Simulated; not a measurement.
Species: the plutonium ion Pu20+. Configuration: [Xe] 4f14 5d6.

Method: Dirac Kohn-Sham, relativistic LDA (MacDonald-Vosko exchange, VWN5 correlation), spin-unpolarised, spherical densities, finite nucleus; open shells fill j = l - 1/2 first; Fermi nuclear charge, rms radius 5.8948 fm; computed with a radial shooting solver on a logarithmic mesh with Libxc functionals.

Energy parts (eV):
part                       energy
total                  -801293.93
kinetic                 987186.80
electron-nucleus      -2043206.09
Hartree                 265399.44
exchange-correlation    -10674.08

Orbitals (lengths in bohr, moments of r in powers of bohr; r(max) is where P^2 peaks):
orbital  occ.  eigenvalue (eV)  <1/r>    r(max)  small-component weight
1s1/2       2        -121341.3  126.5  0.007868                1.33e-01
2s1/2       2        -23225.72  32.15   0.04724                3.15e-02
2p1/2       2        -22461.91  32.13   0.03350                3.16e-02
2p3/2       4        -18269.44  23.29   0.04265                2.66e-02
3s1/2       2        -6230.499  11.69    0.1333                1.09e-02
3p1/2       2        -5876.432  11.61    0.1231                1.08e-02
3p3/2       4        -4902.813  9.265    0.1413                9.32e-03
3d3/2       4        -4336.354  9.177    0.1083                9.23e-03
3d5/2       6        -4139.683  8.711    0.1131                8.86e-03
4s1/2       2        -1919.946  5.036    0.2958                4.00e-03
4p1/2       2        -1757.851  4.932    0.2912                3.90e-03
4p3/2       4        -1499.157  4.122    0.3260                3.32e-03
4d3/2       4        -1239.105  3.953    0.3128                3.12e-03
4d5/2       6        -1191.312  3.789    0.3228                2.98e-03
4f5/2       6        -847.7470  3.543    0.2718                2.65e-03
4f7/2       8        -834.8687  3.482    0.2761                2.60e-03
5s1/2       2        -739.4682  2.325    0.6033                1.41e-03
5p1/2       2        -673.0220  2.230    0.6165                1.32e-03
5p3/2       4        -603.1659  1.946    0.6818                1.15e-03
5d3/2       4        -501.1688  1.784    0.7179                9.99e-04
5d5/2       2        -489.2486  1.730    0.7368                9.63e-04
6s1/2       0        -381.5171  1.258     1.124                6.09e-04
6p1/2       0        -352.9875  1.206     1.168                5.75e-04
6p3/2       0        -327.1249  1.096     1.265                5.23e-04

The highest occupied level is 5d5/2 at -489.25 eV. The density falls to 0.001 e/bohr^3 at r = 1.76 bohr. Summed over all electrons, <r^2> = 12.53 bohr^2, which gives a Langevin (diamagnetic) susceptibility term of -9.93 x 10^-6 cm^3/mol. For comparison, the ionisation energy in NIST's Atomic Spectra Database is 503 eV (theoretical). In exact Kohn-Sham theory the highest level is minus the ionisation energy; the functional's error, spin-orbit coupling or QED terms that a run lacks, the filling of open shells and the uncertainty of a tabulated value can all part the two. The electron density at the nucleus is 7.111e+06 e/bohr^3.

Beside tabulated values, note that spin-unpolarised runs miss the spin-polarisation part of the exchange energy of open shells.

Cost: the run behind this needed 0.17 s of wall time on one thread (processor not recorded).
